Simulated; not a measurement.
Reactions of BrClH$_{2}$Sn, SMILES `[Cl][SnH2][Br]`.

Program: an electronic-structure code. Geometries: PBE0-D4/def2-TZVP. ΔE: electronic, gas phase. CCSD(T)/CBS adds triple-zeta CCSD(T) − MP2 to the extrapolated MP2 energy (def2 sets, frozen cores). This one scheme is used for every species. DFT in def2-TZVPP. Elements past krypton have def2 core potentials. For Br, Mo, Se, Sn outer-core shells are correlated without core-valence functions, which leaves a few kJ/mol of doubt a bond. Scalar relativity is left out up to krypton. One conformer a species, not always the lowest.

```csv
reaction,CCSD(T)/CBS(def2) (kJ/mol)
`[Cl][SnH2][Br]` + `[NH]=[Mo](=[NH])([OH])[F]` → `[OH][SnH2][Br]` + `[NH]=[Mo](=[NH])([F])[Cl]`,20
`[Cl][SnH2][Br]` + `C[Se]C` → `C[Se][SnH2][Cl]` + `CBr`,37
`[Cl][SnH2][Br]` + `C[Si](F)(Cl)[SeH]` → `[Cl][SnH]([Cl])[Br]` + `C[SiH](F)[SeH]`,18
`[Cl][SnH2][Br]` + HCl → `[Cl][SnH2][Cl]` + HBr,?
`[Cl][SnH2][Br]` + `[F][Sn]([F])([F])[SiH3]` → `[SiH3][SnH2][Cl]` + `[F][Sn]([F])([F])[Br]`,40
`[Cl][SnH2][Br]` + `CS[Si](F)(Cl)Cl` → `[F][SnH]([Cl])[Br]` + `CS[SiH](Cl)Cl`,?
`[Cl][SnH2][Br]` + CH₄ → `[CH3][SnH2][Cl]` + HBr,118
`[Cl][SnH2][Br]` + `S=C[SiH2][SeH]` → `[Cl][SnH2][SeH]` + `S=C[SiH2]Br`,?
`[Cl][SnH2][Br]` + H₂Se → `[Cl][SnH2][SeH]` + HBr,22
```

Task: Fill in the missing values. (Best estimate.)

Result: the program gave: `[Cl][SnH2][Br]` + HCl → `[Cl][SnH2][Cl]` + HBr: +15.8 kJ/mol; `[Cl][SnH2][Br]` + `CS[Si](F)(Cl)Cl` → `[F][SnH]([Cl])[Br]` + `CS[SiH](Cl)Cl`: +86.1 kJ/mol; `[Cl][SnH2][Br]` + `S=C[SiH2][SeH]` → `[Cl][SnH2][SeH]` + `S=C[SiH2]Br`: -10.0 kJ/mol.

Largest T1 diagnostic: 0.022, for `[NH]=[Mo](=[NH])([OH])[F]`.

Wall-clock times of runs on species here (2 to 9 atoms): PBE0-D4/def2-TZVPP single point (25 runs), 0.2 to 9.5 s each on 2 to 4 threads; PBE0-D4/def2-TZVP vibrational analysis (24 runs), 1.5 s to 8.4 min each on 2 to 4 threads, plus one NVIDIA H100 GPU for one of the runs. They ran on various AMD EPYC, Arm Neoverse and Intel Xeon processors (where recorded). Some hosts and some GPUs were shared, and the program was a development build.
